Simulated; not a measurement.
Reaction (formal exchange of groups at a B–Zn bond): `[BH2][Zn][CH2]C` + `FCC(F)Br` → `BCC(F)Br` + `C[CH2][Zn][F]`

Computed with an electronic-structure code on PBE0-D4/def2-TZVP structures; ΔE is electronic, products minus reactants. CBS: MP2 limit from def2 TZ/QZ plus the TZ coupled-cluster correction, frozen cores. Functionals use def2-TZVPP. For Br outer-core shells are correlated without core-valence functions, which leaves a few kJ/mol of doubt a bond. Scalar relativity is left out up to krypton. One conformer a species, not always the lowest.

`[BH2][Zn][CH2]C`:

Cartesian coordinates in Å:
```
B 2.572 -0.757 1.417
Zn 0.822 0.048 0.638
C -0.835 0.805 -0.098
C -1.529 -0.045 -1.164
H 2.616 -1.834 1.946
H 3.627 -0.183 1.377
H -1.523 0.987 0.737
H -0.605 1.797 -0.505
H -0.888 -0.214 -2.033
H -1.810 -1.030 -0.782
H -2.447 0.426 -1.534
```

`FCC(F)Br`:

Z-matrix (Å, degrees):
```
C
C 1 1.510
F 1 1.369 2 109.8
H 1 1.093 2 110.5 3 -121.0
H 1 1.095 2 108.2 3 118.7
Br 2 1.938 1 111.4 3 66.2
F 2 1.357 1 108.2 3 -173.3
H 2 1.090 1 112.4 3 -52.4
```

`BCC(F)Br`:

Z-matrix (Å, degrees):
```
C
C 1 1.499
B 1 1.559 2 114.9
H 1 1.102 2 109.2 3 117.5
H 1 1.095 2 110.3 3 -128.2
Br 2 1.958 1 112.1 3 -175.6
F 2 1.361 1 110.0 3 64.3
H 2 1.090 1 113.5 3 -57.1
H 3 1.196 1 121.5 2 14.7
H 3 1.195 1 119.1 2 -168.5
```

`C[CH2][Zn][F]`:

```xyz
9

C     0.434    0.565   -0.907
C    -0.306   -0.540   -0.157
Zn   -0.381   -0.326    1.758
F    -0.452   -0.135    3.503
H     1.477    0.647   -0.594
H     0.435    0.376   -1.985
H    -0.026    1.544   -0.753
H    -1.338   -0.619   -0.511
H     0.157   -1.512   -0.353
```

(1) Is it downhill or uphill in electronic energy at CCSD(T)/CBS, and by how much? (An estimate is asked.)

(2) What do these levels give: r2SCAN-D4, PBE0-D4, ωB97X-V, ωB97M-V, B2PLYP, PBE, CCSD/def2-TZVPP, CCSD(T)/def2-TZVPP, MP2/def2-QZVPP, SCS-MP2/def2-QZVPP, HF/CBS(def2), CCSD/CBS(def2)? (Estimate.)

Largest T1 diagnostic among the species: 0.015.

Answers

(1) The calculation gave: Downhill: ΔE = -53.6 kcal/mol.

(2) The calculation gave: r2SCAN-D4 -53.0, PBE0-D4 -51.0, ωB97X-V -51.3, ωB97M-V -51.3, B2PLYP -52.9, PBE -50.6, CCSD/def2-TZVPP -51.4, CCSD(T)/def2-TZVPP -51.4, MP2/def2-QZVPP -56.6, SCS-MP2/def2-QZVPP -55.0, HF/CBS(def2) -52.8, CCSD/CBS(def2) -53.7 kcal/mol.

Wall-clock times of runs on species here (8 to 11 atoms): PBE0-D4/def2-TZVPP single point (4 runs), 2 to 2.9 s each; wB97X-V/def2-TZVPP single point (4 runs), 4.3 to 7.5 s each; B97M-V/def2-TZVPP single point, 8.5 s; MP2/def2-QZVPP single point (2 runs), 14 to 23 s each; PBE0-D4/def2-TZVP relaxation (4 runs), 16 to 50 s each; CCSD(T)/def2-TZVPP single point (2 runs), 1.8 to 3.4 min each. They ran on 4 threads of various AMD EPYC and Arm Neoverse processors. The hosts were shared, and the program was a development build.
